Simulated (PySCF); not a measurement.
Al2Br2Cl4, singlet, geometry from GFN2-xTB (such geometries of metal compounds can be far from the true shape).

PySCF was given this input:
```python
from pyscf import gto, scf, dft

mol = gto.M(
    atom='''
Al    1.71715213    0.00333849   -0.11548338
Al   -1.68837501   -0.00361759    0.12500865
Br   -0.02291585    1.78139618   -0.45752693
Cl    2.08897660    0.00004350    1.87081272
Cl    2.81622403    0.01114722   -1.80459514
Br   -0.01360795   -1.78373263   -0.45021681
Cl   -1.77749826    0.00983099    2.14378603
Cl   -3.01360150   -0.01850979   -1.39326023
''',
    basis='sto-3g',
    verbose=4,
)

mf = dft.RKS(mol)
mf.xc = 'b3lyp'
mf.grids.atom_grid = (99, 590)
mf.grids.prune = None
mf.kernel()
```

### Question
What does this run give for the total energy, dipole moment, number of basis functions, Mulliken (on the basis functions themselves) charges in atom order?

### Answer

- total energy = -7392.2554 Eh
- dipole moment = 0.29 D
- number of basis functions = 90
- Mulliken (on the basis functions themselves) charges in atom order = Al1 0.96, Al2 0.96, Br3 -0.20, Cl4 -0.38, Cl5 -0.38, Br6 -0.20, Cl7 -0.38, Cl8 -0.38
